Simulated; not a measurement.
Pa+, 90 electrons, occupied as [Rn] 5f4 (not the ground configuration).

All-electron calculation, scalar-relativistic Kohn-Sham, r2SCAN, spin-polarised, spherical densities, finite nucleus; open shells are filled with parallel spins first (spin-orbit coupling, left out, can overturn this in heavy ions); meta-GGA in the generalised Kohn-Sham scheme; Fermi nuclear charge, rms radius 5.6995 fm. Program: a radial shooting solver on a logarithmic mesh with Libxc functionals.

Energy parts (eV):
| part | energy |
|---|---|
| total | -739972.31 |
| kinetic | 865357.79 |
| electron-nucleus | -1868922.02 |
| Hartree | 276198.76 |
| exchange-correlation | -12606.84 |

Orbitals (lengths in bohr, moments of r in powers of bohr; <r^-3> diverges for s and p1/2; r(90%) holds 90 % of the orbital's charge):
| orbital | occ. | eigenvalue (eV) | <r^2> | <1/r> | r(90%) | <r^-3> |
|---|---|---|---|---|---|---|
| 1s down | 1 | -113015.9 | 0.0002702 | 120.2 | 0.0257 | - |
| 1s up | 1 | -113015.9 | 0.0002702 | 120.2 | 0.0257 | - |
| 2s down | 1 | -21078.06 | 0.004040 | 28.35 | 0.0910 | - |
| 2s up | 1 | -21078.04 | 0.004040 | 28.35 | 0.0910 | - |
| 2p down | 3 | -17583.52 | 0.003592 | 23.82 | 0.0885 | 45370 |
| 2p up | 3 | -17583.51 | 0.003592 | 23.82 | 0.0885 | 45370 |
| 3s up | 1 | -5314.282 | 0.02584 | 10.47 | 0.221 | - |
| 3s down | 1 | -5313.954 | 0.02584 | 10.47 | 0.221 | - |
| 3p up | 3 | -4337.731 | 0.02761 | 9.190 | 0.231 | 10980 |
| 3p down | 3 | -4337.393 | 0.02760 | 9.191 | 0.231 | 10980 |
| 3d up | 5 | -3471.739 | 0.02300 | 8.528 | 0.217 | 1229 |
| 3d down | 5 | -3471.488 | 0.02300 | 8.528 | 0.217 | 1229 |
| 4s up | 1 | -1350.864 | 0.1197 | 4.558 | 0.466 | - |
| 4s down | 1 | -1350.699 | 0.1197 | 4.557 | 0.466 | - |
| 4p up | 3 | -1030.497 | 0.1392 | 4.027 | 0.506 | 2867 |
| 4p down | 3 | -1030.384 | 0.1392 | 4.027 | 0.506 | 2866 |
| 4d up | 5 | -700.7131 | 0.1525 | 3.635 | 0.538 | 292.0 |
| 4d down | 5 | -700.5805 | 0.1525 | 3.634 | 0.538 | 291.9 |
| 4f up | 7 | -349.9645 | 0.1540 | 3.285 | 0.562 | 64.62 |
| 4f down | 7 | -349.6879 | 0.1540 | 3.285 | 0.562 | 64.61 |
| 5s up | 1 | -297.0827 | 0.5245 | 2.030 | 0.967 | - |
| 5s down | 1 | -296.1066 | 0.5223 | 2.036 | 0.965 | - |
| 5p up | 3 | -199.4087 | 0.6669 | 1.755 | 1.10 | 653.7 |
| 5p down | 3 | -197.9568 | 0.6632 | 1.762 | 1.09 | 659.5 |
| 5d up | 5 | -94.1535 | 0.9480 | 1.447 | 1.33 | 53.65 |
| 5d down | 5 | -92.1401 | 0.9416 | 1.454 | 1.33 | 54.34 |
| 6s up | 1 | -47.9719 | 2.655 | 0.8525 | 2.20 | - |
| 6s down | 1 | -45.7745 | 2.709 | 0.8439 | 2.22 | - |
| 6p up | 3 | -25.2974 | 4.122 | 0.6726 | 2.77 | 98.20 |
| 6p down | 3 | -23.5254 | 4.214 | 0.6637 | 2.81 | 94.49 |
| 5f up | 4 | -3.5192 | 5.484 | 0.7515 | 3.55 | 3.668 |

The highest occupied level is 5f up at -3.519 eV. The density falls to 0.001 e/bohr^3 at r = 4.27 bohr.

Time and hardware: the run behind this took 0.41 s (wall time) on one thread (processor not recorded).
